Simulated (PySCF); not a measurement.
Spectrum to structure. Theory: TDDFT PBE0/def2-SVPD, vertical, gas phase, core orbitals frozen in the response in PySCF 2.14.0, density-fitted response routines. Geometries: GFN2-xTB, one conformer each.

```
state  E (eV)  λ (nm)       f
   S1    5.32   232.8  0.0034
   S2    5.85   212.1   0.015
   S3    6.55   189.3  0.0079
   S4    6.83   181.4   0.025
   S5    7.00   177.2  0.0018
   S6    7.02   176.7   0.012
```

Triplets computed (Tamm–Dancoff): 3.86, 4.20 eV.

Orbital energies (eV): HOMO-3 -8.76, HOMO-2 -8.72, HOMO-1 -7.24, HOMO -6.67, LUMO -0.17, LUMO+1 0.95, LUMO+2 1.08.

Task: Which candidate is it? All have the formula C7H8.
A. `C#C/C=C(/C)C=C`
B. `[C@H]12C(=C[C@@H]2C=C1)C`
C. `CC#C[C@@H]1[C@H]2C[C@@H]12`
D. `C#CC#CCCC`
E. `C=CCC=C1C=C1`

Result: B. Its S1 lies at 5.32 eV; the nearest of the others has S1 at 4.77 eV. S1 is HOMO→LUMO (97%). Löwdin shares by element: HOMO carbon 82% or more (atoms not listed hold the other 18%); LUMO carbon 67% or more (atoms not listed hold the other 33%). At the same level the other candidates give, for their lowest levels:
- `C#C/C=C(/C)C=C`: 4.73 eV (f 0.527); 5.02 eV (f 0.000); 5.87 eV (f 0.000); 6.02 eV (f 0.074); 6.32 eV (f 0.014); T1 2.68 eV; HOMO -6.49, LUMO -1.47 eV
- `C=CCC=C1C=C1`: 4.12 eV (f 0.011); 5.49 eV (f 0.140); 5.76 eV (f 0.002); 5.85 eV (f 0.006); 6.19 eV (f 0.002); T1 3.10 eV; HOMO -5.92, LUMO -0.66 eV
- `CC#C[C@@H]1[C@H]2C[C@@H]12`: 6.44 eV (f 0.000); 6.63 eV (f 0.007); 6.65 eV (f 0.066); 6.68 eV (f 0.001); 6.89 eV (f 0.006); T1 5.24 eV; HOMO -6.97, LUMO 0.83 eV
- `C#CC#CCCC`: 4.77 eV (f 0.000); 4.98 eV (f 0.001); 4.98 eV (f 0.000); 6.82 eV (f 0.002); 6.83 eV (f 0.082); T1 3.81 eV; HOMO -7.14, LUMO -0.47 eV

Run times: 5 timed runs behind this (TDDFT PBE0/def2-SVPD; inputs of 15 atoms) took 26 to 66 s of wall time each (median 27 s), on one thread of various Arm Neoverse processors (where recorded). Some hosts were shared, so the times are rough.
